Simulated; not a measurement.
Reactions of CH₄BFOSi, SMILES `FC1([SiH3])BO1`.

Gas-phase electronic energies from the program, PBE0-D4/def2-TZVP geometries. CCSD(T)/CBS is the MP2 limit (def2-TZVPP, def2-QZVPP) plus CCSD(T) − MP2 in def2-TZVPP, frozen cores. This one scheme is used for every species. DFT in def2-TZVPP. Elements past krypton have def2 core potentials. For In, Sc outer-core shells are correlated without core-valence functions, which leaves a few kJ/mol of doubt a bond. Scalar relativity is left out up to krypton. One conformer a species, not always the lowest.

| reaction | PBE0-D4 (kJ/mol) |
| --- | --- |
| `FC1([SiH3])BO1` + H₂ → `FC1BO1` + SiH₄ | -37 |
| `FC1([SiH3])BO1` + `BNC=C` → `BN([SiH3])C=C` + `FC1BO1` | -39 |
| `FC1([SiH3])BO1` + `CS[Si]O` → `CS[Si]O[SiH3]` + `FC1BO1` | -99 |
| `FC1([SiH3])BO1` + `[OH][In]([OH])[Cl]` → `[OH][In]([Cl])[O][SiH3]` + `FC1BO1` | -103 |
| `FC1([SiH3])BO1` + `[OH][Sc]([Cl])[Cl]` → `[SiH3][O][Sc]([Cl])[Cl]` + `FC1BO1` | -114 |
| `FC1([SiH3])BO1` + `CC(C)S` → `CC(C)S[SiH3]` + `FC1BO1` | -73 |
| `FC1([SiH3])BO1` + `N[SiH3]` → `[SiH3]N[SiH3]` + `FC1BO1` | -65 |

Question: Give the CCSD(T)/CBS values in the same order. (An estimate is asked.)

Answer: Computed: -34, -47, -105, -113, -124, -69, -69 kJ/mol.

Largest T1 diagnostic: 0.016, for `[OH][In]([OH])[Cl]`.

Wall times of runs on species here: PBE0-D4/def2-TZVP vibrational analysis (13 runs), 0.15 s to 4.5 min each. They ran on 2 to 4 threads of various AMD EPYC, Arm Neoverse and Intel Xeon processors (where recorded), plus one NVIDIA H100 GPU for one of the runs. Some shared hosts and GPUs; development build.
